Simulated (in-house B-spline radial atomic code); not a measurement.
Orbital energies and mean radii along the 72-electron series, configuration [Xe] 4f14 5d4. The effective charge is n√(-2ε), a non-relativistic measure. Computed with a B-spline radial code for spherical atoms: Dirac-Hartree-Fock, average of the configuration, finite nuclei.

| ion | Z | energy of 4d5/2 (Eh) | mean radius of 4d5/2 (bohr) | energy of 4f5/2 (Eh) | mean radius of 4f5/2 (bohr) | energy of 5d5/2 (Eh) | mean radius of 5d5/2 (bohr) | effective charge of 4d5/2 |
| --- | --- | --- | --- | --- | --- | --- | --- | --- |
| Po12+ | 84 | -25.936 | 0.41679 | -15.255 | 0.4203 | -8.4843 | 1.0237 | 28.809 |
| At13+ | 85 | -27.898 | 0.40869 | -16.941 | 0.4092 | -9.5095 | 0.98705 | 29.879 |
| Rn14+ | 86 | -29.929 | 0.40088 | -18.696 | 0.39875 | -10.579 | 0.95341 | 30.947 |
| Fr15+ | 87 | -32.028 | 0.39335 | -20.52 | 0.38889 | -11.694 | 0.9224 | 32.014 |
| Ra16+ | 88 | ? | ? | ? | ? | ? | ? | ? |
| Ac17+ | 89 | -36.428 | 0.37906 | -24.369 | 0.37071 | -14.053 | 0.86696 | 34.142 |
| Th18+ | 90 | ? | ? | ? | ? | ? | ? | ? |
| Pa19+ | 91 | -41.096 | 0.36573 | -28.485 | 0.35432 | -16.587 | 0.81869 | 36.264 |
| U20+ | 92 | -43.528 | 0.35939 | -30.642 | 0.3467 | -17.918 | 0.79677 | 37.322 |
| Np21+ | 93 | ? | ? | ? | ? | ? | ? | ? |
| Pu22+ | 94 | -48.591 | 0.34733 | -35.153 | 0.33249 | -20.708 | 0.75666 | 39.432 |

Task: Fill in the row of Ra16+.

Result: energy of 4d5/2 (Eh): -34.195; mean radius of 4d5/2 (bohr): 0.38608; energy of 4f5/2 (Eh): -22.411; mean radius of 4f5/2 (bohr): 0.37956; energy of 5d5/2 (Eh): -12.852; mean radius of 5d5/2 (bohr): 0.89367; effective charge of 4d5/2: 33.079.

Task: Fill in the row of Th18+.

Result: energy of 4d5/2 (Eh): -38.729; mean radius of 4d5/2 (bohr): 0.37228; energy of 4f5/2 (Eh): -26.394; mean radius of 4f5/2 (bohr): 0.36231; energy of 5d5/2 (Eh): -15.299; mean radius of 5d5/2 (bohr): 0.84203; effective charge of 4d5/2: 35.204.

Task: Fill in the row of Np21+.

Result: energy of 4d5/2 (Eh): -46.027; mean radius of 4d5/2 (bohr): 0.35326; energy of 4f5/2 (Eh): -32.865; mean radius of 4f5/2 (bohr): 0.33944; energy of 5d5/2 (Eh): -19.292; mean radius of 5d5/2 (bohr): 0.77613; effective charge of 4d5/2: 38.378.

Task: How does the screening of 4d5/2 change?

Result: Z less the effective charge goes from 55.19 at Z = 84 to 54.57 at Z = 94; as the effective charge is taken from the energy by the non-relativistic formula, relativistic binding enters this too.

Timing: 11 timed runs behind this needed 1.1 to 2.2 s of wall time each (median 1.5 s), on one thread (processor not recorded).
